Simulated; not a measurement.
Results of a calculation; reference values are marked as such.
Neutral flerovium, configuration [Rn] 5f14 6d10 7s1.75 7p2 6f0.25 (fractional occupations, a model configuration). Level of theory: scalar-relativistic Kohn-Sham, LDA (Slater exchange, Perdew-Wang correlation), spin-unpolarised, spherical densities, point nucleus (a radial shooting solver on a logarithmic mesh with Libxc functionals).

Normalised radial functions P(r) = r R(r), r in bohr:

```
   r/bohr * 7p (the largest magnitude, 0.604, reaches the edge; | marks zero)
0.0004402                             *
0.0006515                             *
0.0009719                             *
 0.001438                             *
 0.002146                             *
 0.003176                             *
 0.004738                             |*
 0.007011                             |*
  0.01038                             | *
  0.01548                             |  *
  0.02291                             |  *
  0.03418                             | *
  0.05058                            *|
  0.07546                         *   |
   0.1117                           * |
   0.1653                             |    *
   0.2465                             |  *
   0.3649                      *      |
   0.5443                           * |
   0.8056                             |          *
    1.202                             |    *
    1.779             *               |
    2.632  *                          |
    3.927       *                     |
    5.811                   *         |
    8.669                           * |
    12.83                             *
    19.14                             *
    28.33                             *
    41.92                             *
    62.54                             *
    92.55                             *
```

7p: eigenvalue -4.892 eV, 5 radial nodes at r = 0.0442, 0.125, 0.277, 0.579, 1.32 bohr, <r> = 3.41 bohr, 90 % of the charge inside 5.13 bohr.

The calculation behind this took 0.5 s of wall time on one thread (processor not recorded).
